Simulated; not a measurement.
Consider the formal exchange of groups at a B–O bond: `CB(C)OC=O` + CH₄ → `CBC` + `COC=O`.

Program: an electronic-structure code. Geometries: PBE0-D4/def2-TZVP. ΔE: electronic, gas phase. CBS: MP2 limit from def2 TZ/QZ plus the TZ coupled-cluster correction, frozen cores. This one scheme is used for every species. Functionals use def2-TZVPP. B3LYP here is the variant with VWN-RPA as its local correlation; programs differ in this. One conformer a species, not always the lowest.

| level | ΔE (eV) | difference from CCSD(T)/CBS |
| --- | --- | --- |
| PBE-D4 | 2.02 | -0.08 |
| r2SCAN-D4 | 2.09 | -0.01 |
| BHLYP-D4 | 2.11 | 0.01 |
| CAM-B3LYP-D4 | 2.09 | -0.01 |
| ωB97M-V | 2.09 | -0.01 |
| r2SCAN | 2.08 | -0.02 |
| B3LYP | 2.02 | -0.08 |
| RPA@PBE/def2-TZVPP | 2.01 | -0.09 |
| CCSD/def2-TZVPP | 2.09 | -0.01 |
| HF/CBS(def2) | 2.02 | -0.08 |
| CCSD(T)/CBS | 2.10 | 0 |

Largest T1 diagnostic among the species: 0.015.

From BLYP to BHLYP (50 % exact exchange), in def2-TZVPP and without D4, ΔE moves by +0.08 eV. Leaving LDA and LC-ωPBE aside and taking each functional with its dispersion term where it has one, the values, not all of them listed here, spread over 0.13 eV, from revPBE-D4 to B97M-V. LDA lies +0.08 eV from PBE without D4.

CCSD(T)/CBS has its own doubt, a few kJ/mol and more with outer-core shells, so smaller differences from it don't rank the levels.

Wall times of runs on species here (5 to 13 atoms): revPBE-D4/def2-TZVPP single point (4 runs), 0.25 to 2.7 s each; CAM-B3LYP-D4/def2-TZVPP single point (4 runs), 0.35 to 4.2 s each; B97M-V/def2-TZVPP single point (4 runs), 1 to 12 s each; PBE0-D4/def2-TZVP vibrational analysis (4 runs), 1.7 s to 3.7 min each. They ran on 2 to 4 threads of Arm Neoverse V1 (where recorded). Some hosts were shared with other jobs. The program was a development build.
